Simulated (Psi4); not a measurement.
C₂H₅Si, charge +1, singlet, at a GFN2-xTB geometry (a state made from the parent by changing its charge). Base run: PBE0/def2-SVP (Psi4).

Geometry (Å):
```xyz
8

C      1.8168    -0.1045     0.1870
Si     0.0916    -0.0074     0.0056
C     -1.7533     0.1049    -0.1745
H      2.2808    -0.8156     0.8597
H      2.4871     0.5287    -0.3816
H     -2.0690     1.1443    -0.3315
H     -2.1050    -0.4901    -1.0281
H     -2.2568    -0.2659     0.7273
```
Charge +1, spin multiplicity 1.
All else is at Psi4's defaults (density fitting; Cartesian or spherical functions as each basis is defined).

The base run was repeated with changes; each row names its change, and settings that it needs were set with it.

| change | basis functions | E (Eh) | core-seconds (rough) |
|---|---|---|---|
| base | 71 | -367.95865 | 7 |
| basis = STO-3G | 24 | -363.86924 | 6 |
| basis = 3-21G | 41 | -366.15750 | 8 |
| basis = def2-SV(P) | 56 | -367.94410 | 7 |
| basis = pcseg-1 | 71 | -368.07524 | 9 |
| basis = 6-31G** | 74 | -368.09806 | 9 |
| basis = 6-311++G** | 109 | -368.13387 | 10 |
| basis = aug-cc-pVDZ | 118 | -368.11545 | 20 |
| basis = 6-311+G(2d,p) | 119 | -368.13840 | 10 |
| basis = def2-TZVP | 129 | -368.14513 | 20 |
| basis = def2-TZVPD | 162 | -368.14560 | 20 |
| basis = cc-pVTZ | 164 | -368.14802 | 20 |
| basis = aug-cc-pVTZ | 257 | -368.14890 | 40 |

Totals compare only among sets that treat the same electrons; sets with core potentials leave the core out.
